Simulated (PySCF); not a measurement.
# A series of derivatives of [SiH3]C#[C][GeH3]

Parent skeleton `[SiH3:1][C:2]#[C:3][GeH3:4]`; one hydrogen on atom 1 is replaced by X. Hydrogens on one atom are averaged.

Isolated molecule, non-relativistic, averaged over atoms made equivalent by symmetry, fast rotation or ring inversion, one computed conformer. Shieldings: GIAO PBE0/pcSseg-1; geometry: PBE0-D3(BJ)/def2-SVP; PySCF.

Shifts are taken against calculated references (same method and geometry level): ²⁹Si (351.99 ppm) and ¹³C (184.41 ppm) and ¹H (31.27 ppm) against TMS; ⁷³Ge (1330.28 ppm) against GeMe4.

Parent (X = H): Si1 -96.8, C2 111.8, C3 115.9, Ge4 -279.9, H(Si1) 4.17, H(Ge4) 4.27 ppm. Effects are Δδ = δ(X) − δ(H), positive for deshielding.

Q: Give Δδ (ppm) for X = COCF3, OiPr, 2-furyl.

A: 
```tsv
X	SMILES	Si1	C2	C3	Ge4	H(Si1)	H(Ge4)
COCF3	O=C([SiH2]C#[C][GeH3])C(F)(F)F	+11.2	-3.3	+5.6	+1.5	+0.32	+0.09
OiPr	CC(C)O[SiH2]C#[C][GeH3]	+44.4	+6.4	-3.4	-0.2	+0.65	+0.00
2-furyl	[GeH3][C]#C[SiH2]c1ccco1	+15.3	+2.3	-0.9	-0.1	+0.74	+0.07
```

Q: Which position responds most, and to which substituents?

A: Si1: from +11.2 ppm with COCF3 to +44.4 ppm with OiPr.

Run times: 4 timed runs behind this (PBE0/pcSseg-1 NMR shielding; inputs of 10 to 20 atoms) needed 11 s to 1.9 min of wall time each, on one thread of Arm Neoverse N1 or Arm Neoverse V1 (where recorded). Some hosts were shared with other jobs, which can slow a run.
